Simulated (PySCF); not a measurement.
This PySCF input asks for the NMR shieldings of `C[CH](C)[GeH2][F]`, C3H9FGe; the geometry comes from GFN2-xTB.

```python
import basis_set_exchange as bse
import numpy as np
from pyscf import gto, dft
from pyscf.prop import nmr

atoms = """
C    -1.221714   -0.871525   -0.208259
C    -0.178374    0.032861    0.437023
C    -0.493976    1.504064    0.196293
Ge    1.648338   -0.443435   -0.231538
F     1.960864   -2.074853    0.344946
H    -2.211658   -0.663201    0.195302
H    -1.251664   -0.711824   -1.285881
H    -0.985471   -1.918587   -0.022456
H    -0.171864   -0.153515    1.516360
H    -1.471280    1.753160    0.607724
H     0.250014    2.142870    0.670084
H    -0.507492    1.724322   -0.870004
H     1.809241   -0.629733   -1.722705
H     2.824358    0.308924    0.350946
"""
names = dict.fromkeys(["C", "Ge", "F", "H"], "pcSseg-1")
basis = {el: gto.basis.parse(bse.get_basis(n, elements=[el], fmt="nwchem")) for el, n in names.items()}
mol = gto.M(atom=atoms, basis=basis, charge=0, verbose=0)
mf = dft.RKS(mol, xc="PBE0")
mf.grids.level = 2
mf.grids.alignment = dft.numint.BLKSIZE   # the property module wants whole blocks of grid points
mf.conv_tol = 1e-9
mf.kernel()

calc = nmr.RKS(mf)   # GIAO
C = mf.mo_coeff
Co = C[:, mf.mo_occ > 0]
resp = mf.gen_response(singlet=True, hermi=2)
def vind(x):   # induced exchange potential for any number of trial vectors
    d = np.einsum("pi,xij,qj->xpq", C, 2 * x.reshape(-1, C.shape[1], Co.shape[1]), Co, optimize=True)
    return np.einsum("xpq,pi,qj->xij", resp(d - d.transpose(0, 2, 1)), C, Co, optimize=True).ravel()
mo1, _ = nmr.rhf.solve_mo1(calc, with_cphf=vind)
sigma = calc.kernel(mo1)
for i, s in enumerate(sigma):   # ppm
    w = np.linalg.eigvalsh((s + s.T) / 2)
    print("%2d %-2s iso %8.1f  s11 %8.1f  s22 %8.1f  s33 %8.1f" % (i, mol.atom_pure_symbol(i), w.mean(), *w))
```

Problem. What does it print?

Solution. 
```
 0 C  iso    166.1  s11    154.6  s22    157.7  s33    185.9
 1 C  iso    158.9  s11    146.2  s22    160.9  s33    169.5
 2 C  iso    168.5  s11    155.2  s22    162.1  s33    188.3
 3 Ge iso   1289.9  s11   1165.8  s22   1264.8  s33   1439.1
 4 F  iso    428.8  s11    386.8  s22    428.2  s33    471.5
 5 H  iso     30.4  s11     26.0  s22     27.6  s33     37.5
 6 H  iso     30.6  s11     26.7  s22     28.8  s33     36.4
 7 H  iso     29.7  s11     24.2  s22     28.8  s33     36.2
 8 H  iso     29.8  s11     26.9  s22     27.5  s33     35.1
 9 H  iso     30.4  s11     26.2  s22     27.5  s33     37.4
10 H  iso     30.3  s11     25.1  s22     28.5  s33     37.4
11 H  iso     30.8  s11     26.8  s22     29.1  s33     36.6
12 H  iso     26.4  s11     20.2  s22     22.1  s33     36.8
13 H  iso     26.2  s11     19.5  s22     21.9  s33     37.1
```

These numbers come from an equivalent density-fitted implementation of the same equations, which agrees with the script to about 0.01 ppm for H and up to a few tenths of a ppm for heavy atoms, so last digits may differ.

Relativistic effects, spin–orbit coupling among them, are left out; they matter for Ge and for the light atoms bonded to it.

Size and cost of the density-fitted run: 154 basis functions, 42 s wall time on 1 thread of an Arm Neoverse N1, shared host; peak memory 0.79 GiB.
